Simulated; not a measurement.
Neutral moscovium, configuration [Rn] 5f14 6d10 7s1.5 7p3.5 (fractional occupations, a model configuration). Calculated with a radial shooting solver on a logarithmic mesh with Libxc functionals: non-relativistic Kohn-Sham, TPSS, spin-polarised, spherical densities, point nucleus; open shells are filled with parallel spins first (spin-orbit coupling, left out, can overturn this in heavy ions); meta-GGA in the generalised Kohn-Sham scheme; relativity is left out, which matters for an element this heavy.

Unscreened Slater integrals over Kohn-Sham orbitals (eV). They are taken over the spin-up orbitals.

\begin{tabular}{lr}
integral & value \\ \hline
F0(7p,7p) & 7.4565 \\
F2(7p,7p) & 4.0812 \\
F0(7p,7s) & 8.0874 \\
G1(7p,7s) & 5.3841 \\
F0(7p,6d) & 9.2314 \\
F2(7p,6d) & 2.7383 \\
G1(7p,6d) & 0.82679 \\
G3(7p,6d) & 0.74372 \\
F0(7s,7s) & 8.9665 \\
F0(7s,6d) & 10.811 \\
G2(7s,6d) & 1.4916 \\
F0(6d,6d) & 17.238 \\
F2(6d,6d) & 9.2967 \\
F4(6d,6d) & 6.3120 \\
\end{tabular}

Derived for the open shells (J is the average intra-shell exchange parameter used in DFT+U). 7p: J = F2/5 = 0.8162 eV.

Cost: the run behind this took 0.36 s on one thread (processor not recorded).
